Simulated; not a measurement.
All-electron atom: Lr60+ in [Kr] 4d7 (the NIST ground configuration).

Calculated with a radial shooting solver on a logarithmic mesh with Libxc functionals: scalar-relativistic Kohn-Sham, r2SCAN, spin-polarised, spherical densities, finite nucleus; open shells are filled with parallel spins first (spin-orbit coupling, left out, can overturn this in heavy ions); meta-GGA in the generalised Kohn-Sham scheme; Fermi nuclear charge, rms radius 5.95 fm (estimated from 0.836 A^(1/3) + 0.57 fm).

Energy parts (Ry):
total: -69318.9709
kinetic: 87493.1834
electron-nucleus: -168829.3354
Hartree: 12896.2852
exchange-correlation: -879.1042

Orbitals (lengths in bohr, moments of r in powers of bohr):
| orbital | occ. | eigenvalue (Ry) | <r^4> | <r^2> |
|---|---|---|---|---|
| 1s up | 1 | -11561.09 | 1.045e-07 | 0.0001869 |
| 1s down | 1 | -11561.09 | 1.045e-07 | 0.0001869 |
| 2s up | 1 | -2465.255 | 0.00001342 | 0.002745 |
| 2s down | 1 | -2464.712 | 0.00001342 | 0.002744 |
| 2p up | 3 | -2004.092 | 0.00001400 | 0.002638 |
| 2p down | 3 | -2003.609 | 0.00001400 | 0.002637 |
| 3s up | 1 | -822.9526 | 0.0004532 | 0.01735 |
| 3s down | 1 | -822.8187 | 0.0004527 | 0.01734 |
| 3p up | 3 | -696.6730 | 0.0005876 | 0.01945 |
| 3p down | 3 | -696.5112 | 0.0005862 | 0.01944 |
| 3d up | 5 | -608.0416 | 0.0004524 | 0.01627 |
| 3d down | 5 | -607.6499 | 0.0004518 | 0.01627 |
| 4s up | 1 | -375.7487 | 0.006850 | 0.07012 |
| 4s down | 1 | -374.5758 | 0.006864 | 0.07018 |
| 4p up | 3 | -330.4170 | 0.009157 | 0.08067 |
| 4p down | 3 | -329.2752 | 0.009188 | 0.08079 |
| 4d up | 5 | -295.0143 | 0.009577 | 0.08112 |
| 4d down | 2 | -293.8518 | 0.009616 | 0.08125 |

The highest occupied level is 4d down at -3998.1 eV. The electron density at the nucleus is 1.78e+07 e/bohr^3 (large components only). Spin moment in Bohr magnetons: 3. The density falls to 0.001 e/bohr^3 at r = 0.76 bohr. For comparison, the ionisation energy in NIST's Atomic Spectra Database is 3996 eV (theoretical). In exact Kohn-Sham theory the highest level is minus the ionisation energy, but local and semilocal functionals leave it too shallow, through self-interaction and a potential that decays too fast; potentials with the right tail come closer. The spin density at the nucleus is -139.2 e/bohr^3 (1s -16.8, 2s -375.9, 3s 222.6, 4s 30.9). Summed over all electrons, <r^2> = 1.528 bohr^2, which gives a Langevin (diamagnetic) susceptibility term of -1.21 x 10^-6 cm^3/mol.

Timing: the run behind this needed 0.15 s of wall time on one thread (processor not recorded).
